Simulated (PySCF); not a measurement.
C3H5ClGeO, SMILES C=[C](Cl)[GeH2][CH]=O. Heavy atoms are numbered as in [CH2:1]=[C:2]([Cl:3])[GeH2:4][CH:5]=[O:6]. Hydrogens are named by the atom that carries them.

Geometry optimised at B3LYP-D3(BJ)/def2-SVP. This is a generated structure with no PubChem entry under its InChIKey; it may be hypothetical. One conformer was computed; it need not be the lowest.

The numbers are results of ωB97X/def2-TZVP run with PySCF, not measurements.

ESP charges are fitted to the potential on shells at 1.4 to 2.0 van der Waals radii. Atomic charges (e), one atom of each kind:

| atom | ESP fit | meta-Löwdin | Löwdin |
|---|---|---|---|
| C1 (CH2) | -0.38 | -0.24 | -0.22 |
| C2 | -0.02 | -0.17 | -0.60 |
| Cl3 | -0.09 | -0.08 | (withheld) |
| Ge4 (GeH2) | 0.17 | 0.49 | (withheld) |
| C5 (CH) | 0.35 | 0.12 | (withheld) |
| O6 | -0.39 | -0.36 | 0.12 |
| H on C1 | 0.20 | 0.14 | 0.13 |
| H on Ge4 | -0.01 | -0.06 | -0.04 |
| H on C5 | 0.02 | 0.08 | (withheld) |

Question: Fill in the missing entries. (Estimate from the structure and the level; the computed values follow.)

Answer: 
- Cl3, Löwdin: 0.35
- Ge4 (GeH2), Löwdin: 0.49
- C5 (CH), Löwdin: -0.42
- H on C5, Löwdin: 0.10
